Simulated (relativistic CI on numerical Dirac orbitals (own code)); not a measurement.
# Cm2+: q coefficients and field-shift factors

Calculated at this level of theory: Dirac-Coulomb-Breit CI, orbitals from a KLI potential per configuration, valence Slater integrals scaled by 0.85, P86 correlation energy added to each configuration, derivatives by finite differences, QED left out (own radial code, finite nucleus).

Configuration list (outside the closed core [Rn]): 5f8. The list is cut by size and lacks configurations that can hold low levels.

With x = (α/α₀)² − 1 an excitation energy changes as ω = ω₀ + qx; K = 2q/ω₀ is the relative enhancement. Terms are leading LS components, so labels can repeat. The field-shift factor is F = δν/δ⟨r²⟩ for the transition from the lowest level.

Lowest level 5f8 7F_6.

```tsv
Level	ω₀ (cm⁻¹)	q (cm⁻¹)	K	F (GHz/fm²)
5f8 7F_5	3767.6	3579	1.9	2.1
5f8 7F_4	3921.7	66.36	0.0338	1.09
5f8 7F_3	6082.0	3717	1.22	2.82
5f8 7F_2	6710.1	2944	0.878	2.76
5f8 7F_1	7708.5	4772	1.24	3.61
5f8 7F_0	7965.3	4642	1.17	3.65
5f8 5D_4	13603.4	1985	0.292	4.09
5f8 3H_6	14711.5	-5460	-0.742	2.02
5f8 5L_10	17621.5	-953.9	-0.108	4.08
5f8 5G_4	18031.1	-3020	-0.335	3.64
5f8 5L_7	18824.8	-2419	-0.257	3.99
5f8 5H_5	18946.7	-463.8	-0.049	4.65
5f8 3P_2	19407.0	-1415	-0.146	4.52
```

For a near-neutral ion this model can misplace configurations by up to about 10,000 cm⁻¹ (more where the count of f electrons changes) and terms by 10 to 25 % of their spread. Rates follow the energies as ν³ (E1, M1) or ν⁵ (E2), so they and the lifetimes can be off by large factors. The fine structure of a lone outer electron comes out too small, for d and f at times inverted, and misplaced configurations move strength between like terms.
